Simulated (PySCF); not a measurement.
Compound: C₄H₁₂GeSi.
Atom-mapped SMILES: `[CH2:1]=[C:2]([CH3:3])[Ge@H:4]([CH3:5])[SiH3:6]` (hydrogens: H7, H8 on C1; H9, H10, H11 on C3; H12 on Ge4; H13, H14, H15 on C5; H16, H17, H18 on Si6)

The closed-shell SCF was solved with PySCF and density fitting under several settings on one GFN2-xTB geometry (grid level 2 and gas phase unless stated).

```tsv
settings	basis functions	SCF cycles	E (Eh)	HOMO (eV)	LUMO (eV)	dipole (D)
PBE0/pcSseg-1	193	12	-2525.2857	-7.32	-0.04	0.61
B3LYP/def2-SVPD	238	12	-2525.7344	-7.10	-0.31	0.63
PBE/STO-3G	59	14	-2496.1932	-2.34	2.60	0.73
KT3/6-31G	100	12	-2538.6251	-6.03	-0.51	0.72
X3LYP/def2-SVP, level shift 0.1 Eh	166	10	-2525.4833	-7.02	0.05	0.68
```

Q: Estimate the row for these settings: HF/6-31G*.

A: 
| settings | basis functions | SCF cycles | E (Eh) | HOMO (eV) | LUMO (eV) | dipole (D) |
| --- | --- | --- | --- | --- | --- | --- |
| HF/6-31G* | 130 | 10 | -2522.4197 | -9.51 | 3.50 | 0.53 |

Q: Over all rows, what range does the HOMO–LUMO gap span?

A: From 4.94 eV (PBE/STO-3G) to 13.01 eV (HF/6-31G*). The functional of the narrowest has no exact exchange, that of the widest 100 % exact exchange.

Q: And the dipole moment?

A: From 0.53 D (HF/6-31G*) to 0.73 D (PBE/STO-3G); the largest is 1.38 times the smallest, and the median is 0.66 D.

Cycle counts include a coarse-grid stage where the run had one. All basis functions are spherical, in the Pople sets too. KT3 was designed for NMR shieldings or shifts; total energies of different functionals aren't comparable.

Conformer computed: `[CH2:1]=[C:2]([CH3:3])[Ge@H:4]([CH3:5])[SiH3:6]`: C1–C2–Ge4–C5 -113°.

One conformer stands for the species.

Wall times with 18 atoms in the input: TDDFT HF/6-31G*, 13 s; PBE/STO-3G indirect spin-spin coupling, 14 s; KT3/6-31G NMR shielding, 20 s; X3LYP/def2-SVP NMR shielding, 30 s; PBE0/pcSseg-1 NMR shielding, 1.7 min; TDDFT B3LYP/def2-SVPD, 2.5 min. They ran on one thread of various Arm Neoverse and Intel Xeon processors. The times give a sense of scale, and aren't a controlled comparison. The hosts were shared with other jobs, which can slow a run.
